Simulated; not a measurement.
Results of a calculation; reference values are marked as such.
Species: Hs1.375+. Configuration: [Rn] 5f14 6d5 7s(up 1, down 0.625) (fractional occupations, a model configuration). Level of theory: scalar-relativistic Kohn-Sham, r2SCAN, spin-polarised, spherical densities, finite nucleus; open shells are filled with parallel spins first (spin-orbit coupling, left out, can overturn this in heavy ions); meta-GGA in the generalised Kohn-Sham scheme; Fermi nuclear charge, rms radius 5.97 fm (estimated from 0.836 A^(1/3) + 0.57 fm) (a radial shooting solver on a logarithmic mesh with Libxc functionals).

Radial electron density D(r) = 4 pi r^2 rho(r):

r (bohr),D(r) (e/bohr),spin D(r)
0.001618,86.54,0.00126
0.00221,111.7,0.00150
0.003019,137.1,0.00160
0.004124,157.7,0.00138
0.005635,167.0,0.000628
0.007698,161.4,-0.000743
0.01052,146.8,-0.00239
0.01437,142.7,-0.00289
0.01963,168.4,0.00131
0.02681,211.2,0.0179
0.03663,220.4,0.0602
0.05004,185.6,0.132
0.06837,185.9,0.178
0.0934,221.6,0.0843
0.1276,180.5,-0.0287
0.1743,150.0,0.176
0.2382,169.0,0.245
0.3254,101.1,0.00255
0.4445,65.79,0.502
0.6072,63.55,0.365
0.8296,37.80,-0.0253
1.133,20.26,1.87
1.548,9.883,3.57
2.115,4.267,2.69
2.89,1.535,0.962
3.948,0.3071,0.137
5.393,0.02378,0.00458
7.368,0.0005297,-0.0000567

D(r) has 5 maxima, at r = 0.00586, 0.0330, 0.0957, 0.225, 0.522 bohr, and minima at 0.0131, 0.0587, 0.164, 0.437 bohr, inside which lie 1.78, 10.60, 30.29, 62.92 electrons.

Time and hardware: the calculation behind this took 0.36 s (wall time) on one thread (processor not recorded).
